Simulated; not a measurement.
Program: an electronic-structure code.

Input file:

```yaml
crystal:
  periodic: [false, false, false]
  atoms:
    - { symbol: B, position_ang: [1.069331, 0.7088, -0.770835] }
    - { symbol: C, position_ang: [0.506364, -0.395152, 0.24522] }
    - { symbol: O, position_ang: [1.242942, -1.167334, 0.772369] }
    - { symbol: C, position_ang: [-0.982742, -0.462232, 0.539196] }
    - { symbol: Cl, position_ang: [-1.839299, 0.827834, -0.368318] }
    - { symbol: H, position_ang: [1.459658, 1.751798, -0.339301] }
    - { symbol: H, position_ang: [1.185019, 0.429767, -1.926485] }
    - { symbol: H, position_ang: [-1.385893, -1.42311, 0.230912] }
    - { symbol: H, position_ang: [-1.16698, -0.316472, 1.600042] }
basis:
  gaussian: { orbitals: def2-SVP }
hamiltonian:
  xc: hf
neb:
  order_check: false
  images: 8
  f_tol: 0.05
  max_iterations: 8
  climbing: false
  final_atoms:
    - { symbol: B, position_ang: [1.06925296, 0.70974875, -0.76966251] }
    - { symbol: C, position_ang: [0.50680877, -0.39682085, 0.24432198] }
    - { symbol: O, position_ang: [1.24252692, -1.17092379, 0.76973174] }
    - { symbol: C, position_ang: [-0.98244031, -0.46252812, 0.53905997] }
    - { symbol: Cl, position_ang: [-1.83866235, 0.82504692, -0.37234349] }
    - { symbol: H, position_ang: [1.18667631, 0.43265858, -1.92556587] }
    - { symbol: H, position_ang: [1.45678382, 1.75305997, -0.33617561] }
    - { symbol: H, position_ang: [-1.3868254, -1.42391829, 0.23392293] }
    - { symbol: H, position_ang: [-1.16572072, -0.31242416, 1.59951085] }
  initial_path: idpp
  optimiser: quickmin
```

Command:

```bash
$ dft run input.yaml --threads 1 --pin off --max-ram 2048MiB --backend cpu --events-out ev --progress --plain --runs-dir out
```

Q: Does this input run?

A: The program refused the input.

```
Error: YAML parse error: error: line 34 column 14: unknown variant `quickmin`, expected one of quadratic_models, fire, lbfgs
  --> <input>:34:14
   |
32 |     - { symbol: H, position_ang: [-1.16572072, -0.31242416, 1.59951085] }
33 |   initial_path: idpp
34 |   optimiser: quickmin
   |              ^ unknown variant `quickmin`, expected one of quadratic_models, fire, lbfgs
```

Run time: the run behind this (9 atoms in its input) lasted 0.02 s of wall time on one thread of Arm Neoverse V1. The host was shared, and the program was a development build.
